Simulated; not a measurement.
## Ligand exchange: InH(NH2)2 + SnH2(NH2)2 → In(NH2)3 + SnH3(NH2)

Species: InH(NH2)2, singlet; SnH2(NH2)2, singlet; In(NH2)3, singlet; SnH3(NH2), singlet. The partners trade H for NH2: In–H and Sn–NH2 bonds give way to In–NH2 and Sn–H.

Shapes, held fixed at every level: PBE0-D4/def2-TZVP. Flexible molecules stand in one conformer, not always the lowest. Programs: an electronic-structure code. Electronic energies: no zero-point or thermal term.

Estimate ΔE of this reaction.

The highest level, CCSD(T)/def2-TZVPP, gives ΔE = +0.5 kJ/mol; the levels span +0.5 to +4.4. That is about zero within the method's error. The column of differences is taken from that level and isn't an error. No measured value is set beside it here. For atoms past krypton def2 sets carry core potentials with scalar relativity. Outer-core shells of In, Sn are correlated, in sets that cover them unevenly. Core time is wall time times threads, on shared x86 and Arm servers, and rough.

```
              level                    kind  ΔE (kJ/mol)  less CCSD(T)/def2-TZVPP core time (sum over the molecules)
B3LYP-D4/def2-TZVPP           global hybrid         +4.0                     +3.5                               25 s
 PBE0-D4/def2-TZVPP           global hybrid         +3.4                     +2.9                               16 s
 wB97M-V/def2-TZVPP  range-separated hybrid         +4.4                     +3.9                               62 s
 wB97X-V/def2-TZVPP  range-separated hybrid         +3.8                     +3.3                               46 s
  B2PLYP/def2-TZVPP           double hybrid         +1.9                     +1.4                               33 s
    CCSD/def2-TZVPP   coupled cluster or CI         +1.1                     +0.6                                  –
 CCSD(T)/def2-TZVPP   coupled cluster or CI         +0.5                      0.0                            4.8 min
```

Cost: 27 timed runs behind this (inputs of 7 to 10 atoms) took 1.2 to 79 s of wall time each (median 4.1 s), on 2 to 4 threads of AMD EPYC 7R13 or Intel Xeon 6975P-C (where recorded), plus one NVIDIA H100 GPU for one of the runs. Among them: PBE0-D4/def2-TZVPP single point (4 runs), 1.2 to 2.4 s each on 2 to 4 threads; PBE0-D4/def2-TZVP vibrational analysis (3 runs), 51 to 79 s each on 2 to 4 threads. This isn't a like-for-like benchmark. Some hosts and some GPUs were shared with other jobs. The program was a development build.
